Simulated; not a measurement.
Consider the ligand exchange at a Ge–C bond: `O[SiH2][CH2][GeH3]` + `O[SiH2]S` → `O[SiH2][S][GeH3]` + `C[SiH2]O`.

Isolated molecules relaxed with PBE0-D4/def2-TZVP; ΔE leaves out vibrations. CBS: MP2 limit from def2 TZ/QZ plus the TZ coupled-cluster correction, frozen cores. This one scheme is used for every species. Functionals use def2-TZVPP. B3LYP here is the variant with VWN-RPA as its local correlation; programs differ in this. For Ge outer-core shells are correlated without core-valence functions, which leaves a few kJ/mol of doubt a bond. Scalar relativity is left out up to krypton. One conformer a species, not always the lowest.

| level | ΔE (kcal/mol) | difference from CCSD(T)/CBS |
| --- | --- | --- |
| B2PLYP | -13.3 | -0.7 |
| r2SCAN | -13.9 | -1.3 |
| B3LYP | -13.5 | -0.9 |
| HF/def2-TZVPP | -14.2 | -1.6 |
| SCS-MP2/def2-TZVPP | -12.7 | -0.1 |
| CCSD(T)/def2-TZVPP | -12.2 | 0.4 |
| HF/def2-QZVPP | -14.2 | -1.6 |
| MP2/def2-QZVPP | -13.1 | -0.5 |
| SCS-MP2/def2-QZVPP | -13.0 | -0.4 |
| CCSD/CBS(def2) | -12.5 | 0.1 |
| CCSD(T)/CBS | -12.6 | 0 |

Largest T1 diagnostic among the species: 0.012.

In def2-TZVPP, CCSD(T) changes the Hartree–Fock value by +2.0 kcal/mol (the triples alone add −0.1 kcal/mol) and MP2 changes it by +1.3 kcal/mol.

CCSD(T)/CBS has its own doubt, a few kJ/mol and more with outer-core shells, so smaller differences from it don't rank the levels.

Wall-clock times of runs on species here (7 to 12 atoms): PBE0-D4/def2-TZVPP single point (4 runs), 1.2 to 4.7 s each on 2 to 4 threads; PBE0-D4/def2-TZVP vibrational analysis (2 runs), 1.9 to 2.1 min each on 2 threads. They ran on various AMD EPYC processors (where recorded). Some hosts were shared with other jobs. The program was a development build.
